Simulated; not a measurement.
A set of 12 reactions (ligand exchange), with CCSD(T)/CBS values in kJ/mol:

```tsv
reaction	ΔE
`C=CS[SiH3]` + `[NH2][GeH2][OH]` → `[OH][GeH2][NH][SiH3]` + `C=CS`	-8.3
`C[SiH2]N[SiH3]` + `[NH2][SbH][OH]` → `[OH][SbH][NH][SiH3]` + `C[SiH2]N`	-5.7
`[SiH3][Te]CCl` + `BNCC` → `BN([SiH3])CC` + `ClC[TeH]`	25.2
`C[CH](C)[AlH][NH2]` + HBr → `[NH2][AlH][Br]` + `CCC`	-194.5
`FB[SiH2]Cl` + `C[NH][GeH2][Cl]` → `C[N]([SiH2]Cl)[GeH2][Cl]` + `BF`	-101.1
`[GaH2][CH]1C[CH2][GeH2]1` + `BN` → `B[NH][GaH2]` + `C1[CH2][GeH2][CH2]1`	-38.3
`[OH][Ge][F]` + `O[SiH3]` → `[OH][Ge][O][SiH3]` + H–F	14.9
`O=C=[N][In]([F])[F]` + CH₃OH → `C[O][In]([F])[F]` + `N=C=O`	36.1
`C[NH][Ga]([F])[F]` + HBr → `[F][Ga]([F])[Br]` + CH₃NH₂	-69.4
`[CH3][GeH]([F])[SiH2]F` + NH₃ → `[CH3][GeH]([NH2])[F]` + `F[SiH3]`	-25.9
`CC(=O)O[SiH2]Cl` + `S[Si](Cl)(Cl)Cl` → `Cl[SiH2]S[Si](Cl)(Cl)Cl` + `CC(=O)O`	22.9
`[AsH2][InH2]` + `C[NH][GeH3]` → `C[N]([GeH3])[InH2]` + `[AsH3]`	36.6
```

Isolated molecules relaxed with PBE0-D4/def2-TZVP; ΔE leaves out vibrations. CCSD(T)/CBS adds triple-zeta CCSD(T) − MP2 to the extrapolated MP2 energy (def2 sets, frozen cores). This one scheme is used for every species. Functionals use def2-TZVPP. B3LYP here is the variant with VWN-RPA as its local correlation; programs differ in this. def2 core potentials past Kr. For As, Br, Ga, Ge, In, Sb, Te outer-core shells are correlated without core-valence functions, which leaves a few kJ/mol of doubt a bond. Scalar relativity is left out up to krypton. One conformer a species, not always the lowest.

Give the mean, mean absolute and largest difference (level minus CCSD(T)/CBS, kJ/mol) for: PBE-D4, r2SCAN-D4, B3LYP-D4, ωB97X-V, PBE, r2SCAN, PBE0, B3LYP, SCS-MP2/def2-TZVPP, CCSD/def2-TZVPP, CCSD(T)/def2-TZVPP, MP2/def2-QZVPP, SCS-MP2/def2-QZVPP, HF/CBS(def2). (Estimate.)

The program gave:
```
             level  mean  mean absolute  largest
            PBE-D4   5.3           11.0     21.5
         r2SCAN-D4   1.9            5.8     10.5
          B3LYP-D4   1.1            4.3      9.2
           ωB97X-V   1.3            3.7     11.5
               PBE   6.7           11.4     29.9
            r2SCAN   2.3            6.4     13.1
              PBE0   5.4            8.7     21.9
             B3LYP   3.5            8.2     17.7
SCS-MP2/def2-TZVPP  -3.0            4.4    -11.5
   CCSD/def2-TZVPP  -0.6            3.7      8.5
CCSD(T)/def2-TZVPP  -1.0            2.7     -5.8
    MP2/def2-QZVPP  -2.5            3.0    -12.7
SCS-MP2/def2-QZVPP  -2.5            3.5     -9.6
      HF/CBS(def2)  -1.2           15.4    -26.5
```

The largest T1 diagnostic in the set is 0.018, for `N=C=O` (customary mark 0.02).

CCSD(T)/CBS is a level of theory with its own doubt, and the functionals carry their triple-zeta basis error, so these figures describe this set and don't rank the functionals.

Wall-clock times of runs on species here (2 to 15 atoms): PBE-D4/def2-TZVPP single point (47 runs), 0.2 to 7 s each on 2 to 4 threads, plus one NVIDIA H100 GPU for 5 of the runs; B3LYP-D4/def2-TZVPP single point (47 runs), 0.25 to 12 s each on 2 to 4 threads, plus one NVIDIA H100 GPU for 5 of the runs; wB97X-V/def2-TZVPP single point (47 runs), 0.4 to 18 s each on 2 to 4 threads, plus one NVIDIA H100 GPU for 5 of the runs; CCSD(T)/def2-QZVPP single point (10 runs), 0.75 s to 5.6 min each on 2 to 4 threads; PBE0-D4/def2-TZVP relaxation (47 runs), 0.76 s to 1.8 min each on 2 to 4 threads, plus one NVIDIA H100 GPU for 6 of the runs; PBE0-D4/def2-TZVP vibrational analysis (41 runs), 1.2 s to 7.2 min each on 2 to 4 threads, plus one NVIDIA H100 GPU for 3 of the runs. They ran on various AMD EPYC, Arm Neoverse and Intel Xeon processors (where recorded). Some hosts and some GPUs were shared with other jobs. The program was a development build.
